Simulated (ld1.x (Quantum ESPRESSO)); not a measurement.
Logarithmic derivatives: molybdenum (Mo), TM

- Element: molybdenum
- Generator: ld1.x (Quantum ESPRESSO) 7.5
- Type: norm-conserving Troullier–Martins (Kleinman–Bylander form)
- Functional: PBEsol
- Relativity: scalar-relativistic
- Frozen core: [Ar] 3d10
- Valence charge: 14
- Reference configuration: 4s2 4p6 4d6 5s0 5p0
- Partial waves: 4s (bound): rc 1.05 bohr; 4d (bound): rc 1.35 bohr; 4p (bound): rc 1.95 bohr
- Local potential: the p channel
- Core correction: a·sin(br)/r model core, default radius (core density twice the valence density)

The phase is arctan(r·u′/u) with u = r·R(r), unwrapped; energies in Ry, scanned from -7 to 5 Ry. A pole is an energy at which the radial function vanishes at the test radius. The pseudo phase is shifted by a multiple of π to meet the all-electron one at the reference energy, and phase errors are pseudo minus all-electron; the curves can meet again beyond the range given. Levels narrower than the energy grid can be missing from the lists of poles.

Task: For each channel, where are the poles, and over which energies does the pseudopotential scatter like the atom?

Result:

```csv
channel,radius (bohr),reference energy (Ry),"poles, all-electron","poles, pseudo",unbroken range about the reference energy with phases within 0.05 rad,phase error 1 Ry above the reference energy (rad)
s,2.16,-4.57,-4.35,-4.35,below 0.1,-0.002
p,2.16,-2.68,-2.25,-2.26,below 0.8,-0.004
d,2.16,-0.17,1.08,1.05,below 3.0,-0.006
```

Phases in the p channel:

```tsv
E (Ry)	all-electron	pseudo
-7.00	1.373	1.373
-6.48	1.362	1.361
-5.96	1.348	1.347
-5.44	1.329	1.328
-4.92	1.304	1.303
-4.40	1.265	1.263
-3.88	1.191	1.188
-3.36	0.966	0.960
-2.84	-0.810	-0.812
-2.32	-1.545	-1.546
-1.80	-1.679	-1.683
-1.28	-1.748	-1.753
-0.76	-1.802	-1.810
-0.24	-1.856	-1.871
0.28	-1.922	-1.949
0.80	-2.015	-2.067
1.32	-2.162	-2.276
1.84	-2.434	-2.714
2.36	-2.970	-3.478
2.88	-3.670	-4.053
3.40	-4.109	-4.323
3.92	-4.328	-4.463
4.44	-4.451	-4.547
4.96	-4.528	-4.604
```

Timing: the calculation behind this took 1.7 s of wall time on one thread (processor not recorded).
